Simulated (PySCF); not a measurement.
**Electronic absorption of C4H5N3O2**

Compound: C₄H₅N₃O₂.
Cartesian coordinates in Å at the GFN2-xTB level; atoms count from 1:
```
atom  x, y, z in Å
C1    -2.7421    0.3693   -0.2971
O2    -1.3379    0.5791   -0.3101
C3    -0.5983   -0.4320    0.1457
O4    -1.0505   -1.4736    0.5542
C5     0.8413   -0.1358    0.0969
C6     1.9043   -0.9722    0.5015
N7     3.0334   -0.3246    0.2922
N8     2.6593    0.8326   -0.2096
N9     1.3736    1.0007   -0.3483
H10   -3.0890    0.1866    0.7226
H11   -3.1879    1.2758   -0.6976
H12   -3.0018   -0.4938   -0.9144
H13    1.8694   -1.9588    0.9109
H14    3.3255    1.5461   -0.4690
```

Theory: PySCF 2.14.0, density-fitted response routines, TDDFT CAM-B3LYP/def2-SVPD, vertical, gas phase, core orbitals frozen in the response.

```json
{"state": "S1", "E (eV)": "5.45", "ν̃ (cm⁻¹)": "43980", "f": "0.0002", "symmetry": "–", "main configurations (H = HOMO, L = LUMO)": "H-1→L (86%), H-1→L+1 (8%)"}
{"state": "S2", "E (eV)": "6.19", "ν̃ (cm⁻¹)": "49920", "f": "0.0007", "symmetry": "–", "main configurations (H = HOMO, L = LUMO)": "H-3→L (74%), H-3→L+1 (15%)"}
{"state": "S3", "E (eV)": "6.42", "ν̃ (cm⁻¹)": "51780", "f": "0.275", "symmetry": "A′", "main configurations (H = HOMO, L = LUMO)": "H→L (92%)"}
{"state": "S4", "E (eV)": "6.82", "ν̃ (cm⁻¹)": "55040", "f": "0.032", "symmetry": "A′", "main configurations (H = HOMO, L = LUMO)": "H-2→L (62%), H→L+1 (33%)"}
{"state": "S5", "E (eV)": "7.05", "ν̃ (cm⁻¹)": "56890", "f": "0.0087", "symmetry": "A″", "main configurations (H = HOMO, L = LUMO)": "H-5→L (52%), H-3→L+1 (35%), H-5→L+1 (10%)"}
{"state": "S6", "E (eV)": "7.26", "ν̃ (cm⁻¹)": "58550", "f": "0.032", "symmetry": "A′", "main configurations (H = HOMO, L = LUMO)": "H-4→L (72%), H-2→L (12%), H→L+1 (8%)"}
{"state": "S7", "E (eV)": "7.47", "ν̃ (cm⁻¹)": "60220", "f": "0.0004", "symmetry": "–", "main configurations (H = HOMO, L = LUMO)": "H-3→L+1 (39%), H-5→L (31%), H-3→L (22%)"}
{"state": "S8", "E (eV)": "7.73", "ν̃ (cm⁻¹)": "62310", "f": "0.214", "symmetry": "A′", "main configurations (H = HOMO, L = LUMO)": "H→L+1 (52%), H-2→L (22%), H-4→L (17%)"}
```

Triplets (Tamm–Dancoff): T1 4.67 eV, H→L (64%), H-2→L (16%); T2 4.98 eV, H-1→L (84%); T3 5.12 eV, H-2→L (29%), H→L (23%), H-2→L+1 (23%).

The lowest singlet comes at 227 nm (526 kJ/mol) in the ultraviolet; it is dark (f under 0.0005); its leading configuration is HOMO-1→LUMO (86%). The most intense listed level is S3 at 6.42 eV (193 nm, f = 0.275), 0.97 eV above S1. Löwdin shares by element: HOMO carbon 46% or more, nitrogen 25% or more, oxygen 8% or more (atoms not listed hold the other 21%); LUMO carbon 31% or more, nitrogen 24% or more, oxygen 16% or more (atoms not listed hold the other 29%). Of the 8 states listed, 4 reach f = 0.01 and 2 stay under 0.0005. Orbital energies (eV): HOMO-3 -10.49, HOMO-2 -10.30, HOMO-1 -10.01, HOMO -9.74, LUMO -0.18, LUMO+1 0.93, LUMO+2 1.30. The listed states span 2.27 eV, and the widest gap between neighbours is 0.74 eV (S1 to S2). Symmetry labels in Cs follow from the direction of the transition dipole and are given only for states with f of 0.002 or more. Singlets were solved by full linear response, triplets in the Tamm–Dancoff approximation.

One conformer stands for the species.

Run time: the TDDFT CAM-B3LYP/def2-SVPD run behind this (14 atoms in its input) needed 43 s of wall time on one thread of Arm Neoverse V2, with a peak memory of 1 GiB. The host was shared, so the time is rough.
